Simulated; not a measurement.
Gas-phase electronic energies from the program, PBE0-D4/def2-TZVP geometries. CBS: MP2 limit from def2 TZ/QZ plus the TZ coupled-cluster correction, frozen cores. This one scheme is used for every species. DFT in def2-TZVPP. For Se outer-core shells are correlated without core-valence functions, which leaves a few kJ/mol of doubt a bond. Scalar relativity is left out up to krypton. Each species was taken in one conformer, which may not be the lowest.

Reaction (ligand exchange at a B–N bond): `NB(O)O` + `FC(F)(F)[SeH]` → `OB(O)[Se]C(F)(F)F` + NH₃

Task: Is it downhill or uphill in electronic energy at CCSD(T)/CBS, and by how much? (An estimate is asked.)

Result: Computed: Uphill: ΔE = +0.29 eV.

Task: What do these levels give: r2SCAN-D4, B2PLYP, MP2/def2-TZVPP, HF/def2-QZVPP, MP2/def2-QZVPP, MP2/CBS(def2)? (An estimate is asked.)

Result: the program gave: r2SCAN-D4 0.29, B2PLYP 0.35, MP2/def2-TZVPP 0.26, HF/def2-QZVPP 0.55, MP2/def2-QZVPP 0.26, MP2/CBS(def2) 0.25 eV.

Largest T1 diagnostic among the species: 0.012.

From PBE to PBE0 (25 % exact exchange), in def2-TZVPP and without D4, ΔE moves by +0.05 eV. In def2-TZVPP, CCSD(T) changes the Hartree–Fock value by −0.24 eV (the triples alone add −0.05 eV) and MP2 changes it by −0.28 eV.

Wall times of runs on species here (4 to 10 atoms): PBE0-D4/def2-TZVPP single point (4 runs), 0.46 to 6.5 s each on 2 to 4 threads, plus one NVIDIA H100 GPU for one of the runs; PBE0-D4/def2-TZVP vibrational analysis (3 runs), 7.5 s to 2.7 min each on 2 to 4 threads. They ran on AMD EPYC 7R13 or Arm Neoverse V2 (where recorded). Some hosts and some GPUs were shared with other jobs. The program was a development build.
